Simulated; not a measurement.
Results of a calculation; reference values are marked as such.
Species: Am. Configuration: [Rn] 5f6 7s1 7p2 (not the ground configuration).

Level of theory: Dirac Kohn-Sham, LDA (Slater exchange, Perdew-Wang correlation), spin-unpolarised, spherical densities, finite nucleus; open shells are shared between the two j in proportion to 2j + 1; Fermi nuclear charge, rms radius 5.9048 fm (a radial shooting solver on a logarithmic mesh with Libxc functionals).

Energy parts (hartree):
| part | energy |
|---|---|
| total | -30480.7418 |
| kinetic | 37927.3398 |
| electron-nucleus | -79215.5953 |
| Hartree | 11300.1230 |
| exchange-correlation | -492.6092 |

Orbitals (lengths in bohr, moments of r in powers of bohr; r(90%) holds 90 % of the orbital's charge):
| orbital | occ. | eigenvalue (hartree) | r(90%) | <r^2> |
|---|---|---|---|---|
| 1s1/2 | 2 | -4593.476 | 0.0242 | 0.0002394 |
| 2s1/2 | 2 | -868.8191 | 0.0854 | 0.003506 |
| 2p1/2 | 2 | -840.0329 | 0.0737 | 0.002393 |
| 2p3/2 | 4 | -675.0512 | 0.0878 | 0.003554 |
| 3s1/2 | 2 | -221.7785 | 0.207 | 0.02270 |
| 3p1/2 | 2 | -208.3800 | 0.199 | 0.02029 |
| 3p3/2 | 4 | -170.0523 | 0.226 | 0.02637 |
| 3d3/2 | 4 | -148.5708 | 0.201 | 0.01970 |
| 3d5/2 | 6 | -140.9286 | 0.209 | 0.02131 |
| 4s1/2 | 2 | -57.72176 | 0.436 | 0.1046 |
| 4p1/2 | 2 | -51.57456 | 0.437 | 0.1037 |
| 4p3/2 | 4 | -41.41000 | 0.490 | 0.1306 |
| 4d3/2 | 4 | -31.55790 | 0.495 | 0.1288 |
| 4d5/2 | 6 | -29.70735 | 0.510 | 0.1372 |
| 4f5/2 | 6 | -16.72634 | 0.512 | 0.1282 |
| 4f7/2 | 8 | -16.23062 | 0.519 | 0.1322 |
| 5s1/2 | 2 | -13.20925 | 0.884 | 0.4391 |
| 5p1/2 | 2 | -10.74761 | 0.923 | 0.4727 |
| 5p3/2 | 4 | -8.22856 | 1.04 | 0.5960 |
| 5d3/2 | 4 | -4.60035 | 1.17 | 0.7404 |
| 5d5/2 | 6 | -4.22433 | 1.21 | 0.7925 |
| 6s1/2 | 2 | -2.12459 | 1.95 | 2.110 |
| 6p1/2 | 2 | -1.39498 | 2.20 | 2.623 |
| 6p3/2 | 4 | -0.97957 | 2.56 | 3.530 |
| 5f5/2 | 2.57143 | -0.39064 | 2.00 | 1.914 |
| 5f7/2 | 3.42857 | -0.34422 | 2.07 | 2.043 |
| 7s1/2 | 1 | -0.24758 | 5.23 | 14.58 |
| 7p1/2 | 0.666667 | -0.12119 | 6.74 | 23.65 |
| 7p3/2 | 1.33333 | -0.08568 | 7.88 | 32.45 |

The highest occupied level is 7p3/2 at -2.331 eV. The density falls to 0.001 e/bohr^3 at r = 5.76 bohr. Summed over all electrons, <r^2> = 125.6 bohr^2, which gives a Langevin (diamagnetic) susceptibility term of -99.5 x 10^-6 cm^3/mol. The electron density at the nucleus is 7.848e+06 e/bohr^3.

Cost: the run behind this needed 0.28 s of wall time on one thread (processor not recorded).
